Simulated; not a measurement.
The numbers below are computed, except where a source is named.
Ionisation of Fm72+, [Ar] 3d10, to Fm73+, [Ar] 3d9, under several functionals. Dirac Kohn-Sham, spin-unpolarised, spherical densities, finite nucleus; open shells fill j = l - 1/2 first; a radial shooting solver on a logarithmic mesh with Libxc functionals.

functional,E(Fm72+) (hartree),Exc (hartree),IE (eV),-e(HOMO) (eV),<r> HOMO (bohr),IE error (eV)
exchange-only PBE,-29860.5322,-362.6515,9198.4,9103.9,0.1224,-1.6
PBE,-29862.1793,-364.3020,9200.7,9106.2,0.1224,+0.7
Wu-Cohen GGA,-29859.8427,-361.9501,9200.6,9106.0,0.1224,+0.6
B86b exchange with PBE correlation,-29863.9881,-366.1241,9201.0,9106.5,0.1224,+1.0
exchange-only LDA,-29840.5393,-342.5228,9195.6,9101.0,0.1224,-4.4
AM05,-29846.5597,-348.5708,9199.4,9104.8,0.1224,-0.6
XLYP,-29865.4032,-367.5497,9200.9,9106.3,0.1224,+0.9
revPBE,-29863.1862,-365.3191,9200.8,9106.3,0.1224,+0.8
PW91,-29863.9911,-366.1266,9201.4,9106.8,0.1224,+1.4

NIST Atomic Spectra Database: 9200 eV (theoretical). Closest: Wu-Cohen GGA. The Delta-SCF values span 5.86 eV, the total energies 24.86 hartree. The highest occupied level is 3d5/2. Spin polarisation and multiplet splitting are left out, so open shells lie too high by an amount that depends on their filling.

Beside tabulated values, note that spin-unpolarised runs miss the spin-polarisation part of the exchange energy of open shells.

Run times: 18 timed runs behind this needed 0.06 s of wall time each, on one thread of Arm Neoverse V2. The hosts were shared, so the times are rough.
